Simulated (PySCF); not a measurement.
[Co(NCH)6]2+ holds Co(II), d7, at total charge +2. The structure is a PBE0-D3(BJ)/def2-SVP, IEF-PCM water geometry optimised for multiplicity 4; coordination octahedral, point group C1, metal–donor distances 2.10 Å.

Method (PySCF 2.14, density fitting): CASSCF(7,5) with orbitals averaged over all microstates of the shell, strongly contracted NEVPT2 on the averaged canonical orbitals; basis x2c-TZVPall on the metal, x2c-SVPall elsewhere; spin-free X2C; IEF-PCM water; spin-orbit coupling by state interaction with the mean-field operator over all roots.

CASSCF energies above the lowest CASSCF root:

| state | CASSCF / cm⁻¹ |
| --- | --- |
| 4T1g-like | 0 |
| 4T2g-like | 7760 |
| 4T2g-like | 7765 |
| 4T2g-like | 7786 |
| 2Eg-like | 13265 |
| 2Eg-like | 13295 |
| 4A2g-like | 16842 |
| 2T1g-like | 19724 |
| 2T1g-like | 19728 |
| 2T2g-like | 20238 |
| 2T2g-like | 20262 |
| 2T2g-like | 20268 |
| 4T1g-like | 24474 |
| 4T1g-like | 24494 |
| 4T1g-like | 24502 |
| 2A1g-like | 25634 |
| 2T1g-like | 25867 |
| 2T2g-like | 29471 |
| 2T2g-like | 29473 |
| 2T2g-like | 29481 |
| 2T1g-like | 30325 |
| 2T1g-like | 30329 |

Task: How does dynamic correlation (SC-NEVPT2) move these states?

Result: 
```tsv
state	NEVPT2 / cm⁻¹	shift / cm⁻¹
4T1g-like	0	0
4T2g-like	9947	+2188
4T2g-like	9955	+2190
4T2g-like	9977	+2191
2Eg-like	9029	-4236
2Eg-like	9067	-4228
4A2g-like	21210	+4367
2T1g-like	18221	-1503
2T1g-like	18222	-1505
2T2g-like	18747	-1491
2T2g-like	18783	-1479
2T2g-like	18792	-1476
4T1g-like	23429	-1044
4T1g-like	23463	-1031
4T1g-like	23470	-1032
2A1g-like	26415	+781
2T1g-like	22622	-3244
2T2g-like	28996	-475
2T2g-like	29001	-472
2T2g-like	29016	-465
2T1g-like	30530	+206
2T1g-like	30535	+206
```

The ground state is orbitally degenerate in this regular structure, which would distort (Jahn–Teller). NEVPT2 lifts 4T2g-like from 7765 to 9955 cm⁻¹; on the d shell alone it tends to overshoot states that fill the eg-type orbitals. Gaps between spin states lean to high spin in this active space.

Time and hardware: the PySCF run behind this (19 atoms in its input) took 53 s on one thread of Arm Neoverse V1, with a peak memory of 1.2 GiB. The host was shared with other jobs.
